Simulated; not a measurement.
Species: Ba III. Configuration: [Kr] 4d10 5s1.5 5p6 5d0.5 (fractional occupations, a model configuration). Calculated with a radial shooting solver on a logarithmic mesh with Libxc functionals: scalar-relativistic Kohn-Sham, LDA (Slater exchange, Perdew-Wang correlation), spin-polarised, spherical densities, point nucleus; open shells are filled with parallel spins first (spin-orbit coupling, left out, can overturn this in heavy ions).

Local quantities along the radius. ELF = 1/(1 + alpha^2) is the electron localisation function; alpha = (tau - tau_W)/tau_unif compares the Pauli kinetic energy density with that of the uniform gas (summed over spins); -r V(r) is the screened charge that the Kohn-Sham potential of spin up presents (atomic units); s = |grad rho|/(2 (3 pi^2)^(1/3) rho^(4/3)) is the reduced gradient; r v_xc is r times the local exchange-correlation potential of spin up (hartree bohr). tau is taken from the large components.

r (bohr)    ELF    alpha  -r V(r)       s    r v_xc
0.001208  0.999  0.02387    55.65  0.7343  -0.06757
0.001395  0.999  0.02411    55.59  0.6895  -0.07685
0.001611  0.999  0.02452    55.52  0.6514  -0.08731
0.001876  0.999  0.02519    55.45  0.6178  -0.09975
0.002166  0.999  0.02606    55.36  0.5915   -0.1130
0.002502  0.999  0.02723    55.26  0.5702   -0.1278
0.002889  0.999  0.02876    55.14  0.5533   -0.1443
0.003364  0.999  0.03087    55.00  0.5400   -0.1636
0.003885  0.999  0.03346    54.84  0.5315   -0.1837
0.004486  0.999  0.03681    54.66  0.5269   -0.2057
0.005223  0.998  0.04147    54.44  0.5260   -0.2310
0.006032  0.998  0.04733    54.20  0.5292   -0.2567
0.006966  0.997  0.05519    53.93  0.5362   -0.2840
0.008109  0.996  0.06661    53.60  0.5482   -0.3141
0.009365  0.993  0.08185    53.24  0.5640   -0.3435
0.01082   0.989   0.1036    52.83  0.5844   -0.3730
0.01249   0.982   0.1356    52.37  0.6095   -0.4021
0.01454   0.966   0.1869    51.83  0.6405   -0.4312
0.01679   0.935   0.2626    51.24  0.6724   -0.4565
0.0194    0.874   0.3801    50.58  0.7028   -0.4790
0.02258   0.754   0.5719    49.81  0.7238   -0.4996
0.02608   0.590   0.8330    48.99  0.7181   -0.5172
0.03012   0.433    1.145    48.08  0.6695   -0.5356
0.03506   0.336    1.406    47.02  0.5634   -0.5607
0.04049   0.328    1.430    45.91  0.4356   -0.5946
0.04676   0.400    1.225    44.70  0.3311   -0.6409
0.054     0.529   0.9429    43.38  0.2839   -0.6974
0.06287   0.664   0.7119    41.86  0.2952   -0.7610
0.0726    0.737   0.5980    40.30  0.3440   -0.8162
0.08385   0.743   0.5874    38.64  0.4111   -0.8589
0.09761   0.668   0.7049    36.77  0.4801   -0.8859
0.1127    0.516   0.9685    34.90  0.5095   -0.8978
0.1302    0.368    1.310    32.94  0.4577   -0.9108
0.1516    0.335    1.409    30.79  0.3225   -0.9483
0.175     0.443    1.121    28.69  0.2268    -1.015
0.2022    0.616   0.7895    26.57  0.2317    -1.096
0.2335    0.733   0.6030    24.44  0.3135    -1.159
0.2718    0.755   0.5691    22.24  0.4487    -1.179
0.3139    0.651   0.7320    20.21  0.5990    -1.144
0.3625    0.383    1.270    18.24  0.6900    -1.074
0.422     0.198    2.010    16.22  0.5163    -1.028
0.4874    0.293    1.552    14.38  0.2331    -1.070
0.5629    0.591   0.8325    12.63  0.1926    -1.164
0.6553    0.757   0.5665    10.88  0.3155    -1.241
0.7567    0.751   0.5758    9.367  0.4741    -1.251
0.874     0.624   0.7758    8.034  0.6382    -1.200
1.009     0.401    1.221    6.888  0.7474    -1.117
1.175     0.260    1.689    5.874  0.6869    -1.051
1.357     0.328    1.433    5.089  0.5333    -1.039
1.567     0.562   0.8835    4.449  0.5057    -1.055
1.824     0.741   0.5918    3.901  0.6348    -1.054
2.107     0.761   0.5603    3.490  0.8590    -1.013
2.433     0.665   0.7093    3.172   1.187   -0.9294
2.833     0.430    1.151    2.913   1.702   -0.8078
3.272     0.178    2.148    2.720   2.435   -0.6765
3.778     0.050    4.371    2.561   3.515   -0.5449
4.364     0.013    8.802    2.430   5.088   -0.4240
5.08      0.003    17.36    2.316   7.672   -0.3140
5.867     0.001    33.47    2.227   12.03   -0.2268
6.775     0.000    72.78    2.155   20.67   -0.1548
7.887     0.000    203.3    2.095   40.97  -0.09481

On this mesh the ELF has minima near r = 0.040, 0.15, 0.42, 1.2 bohr, which separate the shells, and maxima near 0.084 (0.74), 0.27 (0.76), 0.66 (0.76), 2.1 (0.76).

Timing: the calculation behind this took 0.31 s on one thread (processor not recorded).
